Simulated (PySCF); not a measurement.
Compound: fac-MoBr3(NCMe)3, C6H9Br3MoN3 (quartet state).
Structure used (PBE0-D3(BJ)/def2-SVP), in Å, numbered top down from 1:
```
atom  x, y, z in Å
Mo1    0.737    0.747    0.768
Br2    0.577    0.587    3.283
N3     0.797    0.794   -1.372
C4     1.037    1.017   -2.478
C5     1.409    1.353   -3.833
H6     2.471    1.111   -3.986
H7     1.266    2.433   -3.990
H8     0.800    0.796   -4.558
Br9    3.253    0.572    0.614
N10   -1.400    0.810    0.813
C11   -2.509    1.044    1.029
C12   -3.870    1.398    1.361
H13   -4.054    2.443    1.071
H14   -4.013    1.300    2.447
H15   -4.585    0.746    0.840
Br16   0.598    3.264    0.611
N17    0.771   -1.394    0.808
C18    0.988   -2.508    1.015
C19    1.322   -3.877    1.334
H20    1.028   -4.092    2.372
H21    2.409   -4.014    1.235
H22    0.805   -4.574    0.659
```

The calculation used PBE0-D3(BJ)/def2-SVP geometry optimisation, gas phase, def2 core potentials past Kr (PySCF).

(1) Which atoms are bound to Mo1, and at what distances?

(2) List the angles at Mo1.

(3) What is the shape at Mo1?

(4) What are the other bond lengths?

(5) Give some angles away from the centre.

Answers

(1) 6 atoms: N10 2.138 Å, N3 2.140 Å, N17 2.141 Å, Br2 2.525 Å, Br16 2.526 Å, Br9 2.527 Å. The nearest atom not counted as bound is C11, at 3.27 Å (others tie with it).

(2) 
| angle | degrees | distance of the outer atoms (Å) |
| --- | --- | --- |
| Br2–Mo1–N3 | 176.9 | 4.66 |
| Br9–Mo1–N10 | 176.8 | 4.66 |
| Br16–Mo1–N17 | 176.7 | 4.67 |
| Br2–Mo1–Br16 | 97.0 | 3.78 |
| Br9–Mo1–Br16 | 96.9 | 3.78 |
| Br2–Mo1–Br9 | 96.8 | 3.78 |
| N3–Mo1–N10 | 92.8 | 3.10 |
| N10–Mo1–N17 | 92.6 | 3.09 |
| N3–Mo1–N17 | 92.3 | 3.09 |
| Br2–Mo1–N17 | 85.3 | 3.18 |
| Br2–Mo1–N10 | 85.3 | 3.17 |
| N3–Mo1–Br16 | 85.3 | 3.17 |
| N10–Mo1–Br16 | 85.2 | 3.17 |
| Br9–Mo1–N17 | 85.2 | 3.17 |
| N3–Mo1–Br9 | 85.0 | 3.17 |

(3) Octahedral: the three widest angles are 176.9°, 176.8° and 176.7°, the others run from 85.0° to 97.0°.

(4) N3–C4, N10–C11, N17–C18 1.154 Å; C4–C5, C11–C12, C18–C19 1.445 Å. (A selection.)

(5) Mo1–N3–C4 165.5°, N3–C4–C5 176.2°.

Charge 0, quartet. ⟨S²⟩ = 3.773 (exact for a quartet: 3.75). No PBE0-D3(BJ)/def2-SVP frequencies stand behind this structure, so it isn't proved a minimum.

The PBE0-D3(BJ)/def2-SVP geometry optimisation behind this (22 atoms in its input) took 1.8 h on one thread of Intel Xeon at 2.5 GHz, with a peak memory of 2.5 GiB. The host was shared, so the time is rough.
